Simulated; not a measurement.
Reactions of CH6BClSn, SMILES `C[BH][SnH2][Cl]`.

Isolated molecules relaxed with PBE0-D4/def2-TZVP; ΔE leaves out vibrations. CCSD(T)/CBS adds triple-zeta CCSD(T) − MP2 to the extrapolated MP2 energy (def2 sets, frozen cores). This one scheme is used for every species. Elements past krypton have def2 core potentials. For I, Sn outer-core shells are correlated without core-valence functions, which leaves a few kJ/mol of doubt a bond. One conformer a species, not always the lowest. Close contacts that the SMILES don't draw, and that count in the energies: Cl···B 2.10 Å in `[BH2][SnH2][CH2]Cl`.

Question: Order these by ΔE at CCSD(T)/CBS, lowest first. (Estimate.)
A. `C[BH][SnH2][Cl]` + H₂S → `[SH][SnH2][Cl]` + `BC`
B. `C[BH][SnH2][Cl]` → `[BH2][SnH2][CH2]Cl`
C. `C[BH][SnH2][Cl]` + `FBSCF` → `FC[S][SnH2][Cl]` + `CBBF`
D. `C[BH][SnH2][Cl]` + `CC#CC` → `CBCC#CC` + `[Cl][SnH3]`
E. `C[BH][SnH2][Cl]` → `B[CH2][SnH2][Cl]`
F. `C[BH][SnH2][Cl]` + HI → `CBI` + `[Cl][SnH3]`

Answer: F (-0.83 eV), A (-0.65 eV), E (-0.19 eV), D (-0.04 eV), C (+0.41 eV), B (+1.95 eV).

Largest T1 diagnostic: 0.013, for `FBSCF`.

Wall times of runs on species here (2 to 15 atoms): PBE0-D4/def2-TZVP relaxation (14 runs), 0.6 to 91 s each; PBE0-D4/def2-TZVP vibrational analysis (11 runs), 2.9 s to 2.3 min each. They ran on 2 to 4 threads of various Arm Neoverse and Intel Xeon processors (where recorded). Some hosts were shared, so the times are rough. The program was a development build.
